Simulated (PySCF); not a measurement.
Someone meant to run HF/def2-SV(P) (PySCF) on F4Hf, triplet, geometry from GFN2-xTB (such geometries of metal compounds can be far from the true shape) (the triplet is an excited state: the ground state of this d0 Hf(IV) compound is a closed-shell singlet) (core potentials on Hf).

Input for PySCF:
```python
from pyscf import gto, scf

mol = gto.M(
    atom='''
Hf   -0.01686374    0.00251863   -0.00039388
Ff     0.40916201    1.23394389   -1.33876637
F    -0.03061044   -1.29048134    1.34760802
F    -0.29178847   -1.32099529   -1.28912574
F     0.04814683    1.35738367    1.28343512
''',
    basis='def2-sv(p)',
    ecp={'Hf': 'def2-sv(p)'},
    spin=2,
    verbose=4,
)

mf = scf.UHF(mol)
mf.kernel()
```

Output, abridged:

```
Traceback (most recent call last):
  File "input.py", line 3, in <module>
    mol = gto.M(
          ^^^^^^
  File "site-packages/pyscf/gto/mole.py", line 119, in M
  File "site-packages/pyscf/gto/mole.py", line 2558, in build
  File "site-packages/pyscf/gto/mole.py", line 394, in format_atom
  File "site-packages/pyscf/gto/mole.py", line 394, in <listcomp>
  File "site-packages/pyscf/gto/mole.py", line 373, in str2atm
  File "site-packages/pyscf/data/elements.py", line 1218, in _atom_symbol
RuntimeError: Unsupported atom symbol FF
```

Task: Why isn't this the intended calculation, and what should change?

Result: The element symbol of atom 2 was typed as Ff. The program stops before any SCF cycle: `RuntimeError: Unsupported atom symbol FF`. Mend: type F.
```diff
-Ff     0.40916201    1.23394389   -1.33876637
+F     0.40916201    1.23394389   -1.33876637
```
The mended run converges to -444.89105 Eh.
